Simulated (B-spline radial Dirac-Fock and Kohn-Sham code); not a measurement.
**Magnetic form factor of the 5d shell of Fm³⁰⁺**

System: the Fm³⁰⁺ ion in the configuration [Xe] 4f14 5d2.

Model: Dirac-Fock densities. Program: a radial B-spline solver. ⟨j_K⟩ is the integral of the 5d radial density with the spherical Bessel function j_K(4πsr), s = sin θ/λ.

| s (Å⁻¹) | ⟨j0⟩ | ⟨j2⟩ | ⟨j4⟩ |
| --- | --- | --- | --- |
| 0 | 1.0000 | 0.0000 | 0.0000 |
| 0.05 | 0.9915 | 0.0034 | 0.0000 |
| 0.1 | 0.9663 | 0.0134 | 0.0001 |
| 0.15 | 0.9255 | 0.0294 | 0.0003 |
| 0.2 | 0.8708 | 0.0504 | 0.0009 |
| 0.25 | 0.8044 | 0.0753 | 0.0022 |
| 0.3 | 0.7288 | 0.1025 | 0.0043 |
| 0.35 | 0.6470 | 0.1306 | 0.0076 |
| 0.4 | 0.5619 | 0.1580 | 0.0122 |
| 0.45 | 0.4763 | 0.1833 | 0.0182 |
| 0.5 | 0.3929 | 0.2053 | 0.0257 |
| 0.6 | 0.2413 | 0.2356 | 0.0447 |
| 0.7 | 0.1206 | 0.2445 | 0.0675 |
| 0.8 | 0.0366 | 0.2323 | 0.0911 |
| 0.9 | -0.0115 | 0.2030 | 0.1121 |
| 1 | -0.0297 | 0.1630 | 0.1275 |
| 1.1 | -0.0263 | 0.1192 | 0.1353 |
| 1.2 | -0.0104 | 0.0776 | 0.1350 |
| 1.4 | 0.0304 | 0.0161 | 0.1129 |
| 1.6 | 0.0554 | -0.0093 | 0.0751 |

Radial moments of the shell: ⟨r²⟩ = 0.4637, ⟨r⁴⟩ = 0.2975, ⟨r⁶⟩ = 0.2413 in powers of bohr.

Values without a named source are computed, but for edge energies of neutral atoms, which are taken from tables.
